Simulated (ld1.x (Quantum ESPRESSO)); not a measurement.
# tungsten (W): PAW pseudisation with PBEsol, non-relativistic reference atom.

The input file (ld1.x (Quantum ESPRESSO) 7.5):

```
&input
   title='W', zed=74., rel=0, dft='PBESOL', iswitch=3,
   config='[Xe] 4f14 5d4 6s1.5 6p0',
   nld=3, rlderiv=4.30, eminld=-3.0, emaxld=5.0, deld=0.02
 /
 &inputp
   pseudotype=3, lpaw=.true., tm=.true., lloc=-1, rcloc=2.75,
   nlcc=.true., new_core_ps=.true.,
   which_augfun='GAUSS', rmatch_augfun=1.95,
   file_pseudopw='W.UPF', file_wfcaegen='ae.wfc', file_wfcncgen='nc.wfc', file_beta='beta', file_chi='chi', file_wfcusgen='us.wfc'
 /
6
6S  1  0   1.50   0.00  2.00  2.30  0.0
6S  1  0   0.00   2.05  2.00  2.30  0.0
6P  2  1   0.00   0.00  3.05  3.95  0.0
6P  2  1   0.00   0.25  3.05  3.95  0.0
5D  3  2   4.00   0.00  1.85  2.55  0.0
5D  3  2   0.00   0.25  1.85  2.55  0.0
 &test
   configts(1)='5d4 6s1.5 6p0'
 /
```

Command:

```bash
ld1.x < W.in > W.out
```

Resulting log (shortened: banner, matrices, multipoles, cross overlaps and the repeated all-electron block are left out):

```
[... start of the log left out ...]
     GAUSS augmentation functions are ususally harder than BESSEL; use BESSEL instead unless you have discontinuity in local potential

     Estimated PAW energy = -613.838337 Ryd

     ------------------- End of pseudopotential generation -------------------

     Computing logarithmic derivative in   4.32626

       Warning: n=1, l=0 expected 0 nodes, found 1
       Setting wfc to zero for this iteration
       (This warning will only be printed once per wavefunction)

       Zero norm: self consistency problem; state:  2 (l=  0, j=0.0)
       Zero norm: self consistency problem; state:  2 (l=  0, j=0.0)

       Warning: n=3, l=2 expected 0 nodes, found 1
       Setting wfc to zero for this iteration
       (This warning will only be printed once per wavefunction)

       Zero norm: self consistency problem; state:  1 (l=  2, j=0.0)
       Zero norm: self consistency problem; state:  2 (l=  0, j=0.0)
       Zero norm: self consistency problem; state:  1 (l=  2, j=0.0)
       Zero norm: self consistency problem; state:  2 (l=  0, j=0.0)
       Zero norm: self consistency problem; state:  1 (l=  2, j=0.0)
       Zero norm: self consistency problem; state:  2 (l=  0, j=0.0)
       Zero norm: self consistency problem; state:  1 (l=  2, j=0.0)
       Zero norm: self consistency problem; state:  2 (l=  0, j=0.0)

 %%%%%%%%%%%%%%%%%%%%%%%%%%%%%%%%%%%%%%%%%%%%%%%%%%%%%%%%%%%%%%%%%%%%%%%%%%%%%%
     Error in routine run_pseudo (1):
     Errors in PS-KS equation
 %%%%%%%%%%%%%%%%%%%%%%%%%%%%%%%%%%%%%%%%%%%%%%%%%%%%%%%%%%%%%%%%%%%%%%%%%%%%%%

     stopping ...
```

The run stopped because the pseudo-atom solver did not find the valence states with the expected number of nodes, which is the usual sign of a ghost state.

The run took about 0.47 s on one core of a shared server CPU.
